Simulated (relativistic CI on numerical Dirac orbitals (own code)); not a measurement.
# Sensitivity of the levels of Fm XLIX to α and to the nuclear radius

Calculated at this level of theory: Dirac-Coulomb-Breit CI, orbitals from a KLI potential per configuration, derivatives by finite differences, unscaled Slater integrals, QED left out (own radial code, finite nucleus).

Configurations in the expansion (outside the closed core [Kr] 4d10): 4f⁶, 4f⁵5s, 4f⁴5s². Levels of other configurations are missing.

With x = (α/α₀)² − 1 an excitation energy changes as ω = ω₀ + qx; K = 2q/ω₀ is the relative enhancement. Terms are leading LS components, so labels can repeat. The field-shift factor is F = δν/δ⟨r²⟩ for the transition from the lowest level.

Lowest level 4f⁶ ³P0.

| Level | ω₀ (cm⁻¹) | q (cm⁻¹) | K | F (GHz/fm²) |
| --- | --- | --- | --- | --- |
| 4f⁶ ⁵D1 | 139236 | 169100 | 2.43 | 27.7 |
| 4f⁶ ⁷F2 | 204314 | 196600 | 1.92 | 33.8 |
| 4f⁶ ³H6 | 210131 | 160400 | 1.53 | 29.4 |
| 4f⁶ ⁷F3 | 232750 | 192400 | 1.65 | 34.3 |
| 4f⁶ ⁵G4 | 252391 | 194000 | 1.54 | 35.2 |
| 4f⁶ ⁵G5 | 256792 | 189100 | 1.47 | 34.8 |
| 4f⁶ ⁷F0 | 305170 | 334000 | 2.19 | 55.8 |
| 4f⁶ ⁷F2 | 322692 | 302800 | 1.88 | 52.2 |
| 4f⁶ ⁵G6 | 341931 | 331800 | 1.94 | 57.1 |
| 4f⁶ ⁷F3 | 349022 | 329900 | 1.89 | 56.9 |
| 4f⁶ ⁷F1 | 364043 | 350300 | 1.92 | 60.1 |
| 4f⁶ ⁷F4 | 368752 | 336100 | 1.82 | 58.5 |
| 4f⁶ ⁵L7 | 369865 | 323200 | 1.75 | 57 |

At this charge energies of transitions that change n are usually good to better than 1 %, and those within a shell (Δn = 0) to a few per cent.
